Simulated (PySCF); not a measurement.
Identify the unknown among the candidates.

All candidates are C7H12NPSi.

| technique | computed result |
| --- | --- |
| Dipole | 1.29 D [PBE0/pcSseg-1] |
| 1H NMR | chemical shifts (computed TMS as zero) by class: 9.77 (1 H), 9.20 (1 H), 7.48 (1 H), 0.40 (9 H) ppm [GIAO PBE0/pcSseg-1] |
| 13C NMR | chemical shifts (computed TMS as zero) by class: 223.2 (1 C), 175.4 (1 C), 148.6 (1 C), 125.0 (1 C), 0.7 (3 C) ppm [GIAO PBE0/pcSseg-1] |
| Rotational structure | rotational constants A, B, C: 1.675, 0.686, 0.578 GHz [GFN2-xTB] |
| NMR, other nuclei | isotropic shieldings of nuclei other than C and H, by class: -129 (1 N), 350 (1 Si), 60 (1 P) ppm [GIAO PBE0/pcSseg-1] |

Electronic properties: PySCF, gas phase, density fitting. Levels stand in brackets. Geometry: GFN2-xTB; no solvent, vibrations or thermal averaging. NMR classes are plain means over equivalent atoms (diastereotopic ones count apart unless rotation or inversion swaps them), as if these changed places fast.

Problem. Which candidate is it?
A. `CC(C)c1cnc([SiH3])cp1`
B. `C[Si](C)(C)c1cpccn1`
C. `C[SiH2]P(C)c1cccnc1`
D. `CN([SiH2]P)c1ccccc1`
E. `C[Si](C)(C)c1ncccp1`

Solution. E. It is `C[Si](C)(C)c1ncccp1`. Numbering: `[CH3:1][Si:2]([CH3:3])([CH3:4])[c:5]1[n:6][cH:7][cH:8][cH:9][p:10]1`. 7 carbons fall into 5 classes; from least to most shielded: substituted aromatic carbon [C5] (223.2 ppm), aromatic CH carbon [C9] (175.4 ppm), aromatic CH next to a ring nitrogen [C7] (148.6 ppm), aromatic CH carbon [C8] (125.0 ppm), Si-methyl carbon [C1/C3/C4] (0.7 ppm, 3 C, up to 5.2 ppm apart in this geometry). Hydrogen classes from least to most shielded: 1 H on an aromatic CH carbon, C9 (9.77 ppm), 1 H on an aromatic CH next to a ring nitrogen, C7 (9.20 ppm), 1 H on an aromatic CH carbon, C8 (7.48 ppm), 9 H on 3 Si-methyl carbons, C1/C3/C4 (0.40 ppm, a mean of values up to 0.6 ppm apart in this geometry). The other shieldings belong to: -129 ppm, pyridine-type nitrogen [N6]; 350 ppm, four-coordinate silicon [Si2]; 60 ppm, phosphorus bonded to 2 C [P10]. The optimised geometry has point group Cs and is an asymmetric top.

The others, at the same levels:
- `CN([SiH2]P)c1ccccc1` fails: its computed 13C shifts are 155.1 (1 C), 134.5 (2 C), 124.7 (1 C), 123.6 (2 C), 38.9 (1 C) ppm, 1H shifts are 7.52 (2 H), 7.13 (1 H), 6.66 (2 H), 5.47 (2 H), 3.09 (3 H), 1.21 (2 H) ppm and rotational constant A is 1.454 GHz (against 1.675 GHz).
- `C[SiH2]P(C)c1cccnc1` fails: it has 7 carbon classes against 5; its computed 13C shifts are 153.2 (1 C), 152.8 (1 C), 145.1 (1 C), 139.6 (1 C), 126.8 (1 C), 5.7 (1 C), -7.5 (1 C) ppm, 1H shifts are 8.74 (1 H), 8.67 (1 H), 7.90 (1 H), 7.27 (1 H), 4.14 (2 H), 1.54 (3 H), 0.29 (3 H) ppm and rotational constant A is 2.025 GHz (against 1.675 GHz).
- `CC(C)c1cnc([SiH3])cp1` fails: it has 6 carbon classes against 5; its computed 13C shifts are 185.9 (1 C), 167.1 (1 C), 163.4 (1 C), 153.8 (1 C), 41.9 (1 C), 32.4 (2 C) ppm, 1H shifts are 9.32 (1 H), 9.25 (1 H), 4.66 (3 H), 2.84 (1 H), 1.55 (6 H) ppm and rotational constant A is 2.535 GHz (against 1.675 GHz).
- `C[Si](C)(C)c1cpccn1` fails: its computed 13C shifts are 177.0 (1 C), 162.4 (1 C), 155.1 (1 C), 154.4 (1 C), -0.8 (3 C) ppm, 1H shifts are 9.38 (1 H), 9.17 (1 H), 8.77 (1 H), 0.33 (9 H) ppm and rotational constant A is 1.766 GHz (against 1.675 GHz).

Each candidate is one conformer, not necessarily the lowest. The conformers computed, where there is a choice (atom-mapped SMILES and torsion angles):
- `[CH3:1][Si:2]([CH3:3])([CH3:4])[c:5]1[n:6][cH:7][cH:8][cH:9][p:10]1`: C1–Si2–C5–N6 121°
- `[CH3:1][N:2]([SiH2:3][PH2:4])[c:5]1[cH:6][cH:7][cH:8][cH:9][cH:10]1`: C1–N2–Si3–P4 -152°, C1–N2–C5–C6 27°, H–P4–Si3–N2 -115°, H–P4–Si3–N2 153°
- `[CH3:1][SiH2:2][P:3]([CH3:4])[c:5]1[cH:6][cH:7][cH:8][n:9][cH:10]1`: C1–Si2–P3–C4 -68°, Si2–P3–C5–C6 -72°
- `[CH3:1][CH:2]([CH3:3])[c:4]1[cH:5][n:6][c:7]([SiH3:8])[cH:9][p:10]1`: C1–C2–C4–C5 121°
- `[CH3:1][Si:2]([CH3:3])([CH3:4])[c:5]1[cH:6][p:7][cH:8][cH:9][n:10]1`: C1–Si2–C5–C6 59°

Timing: 5 timed runs behind this (PBE0/pcSseg-1 NMR shielding; inputs of 22 atoms) took 34 to 63 s of wall time each (median 55 s), on one thread of various AMD EPYC, Arm Neoverse and Intel Xeon processors. The hosts were shared with other jobs.
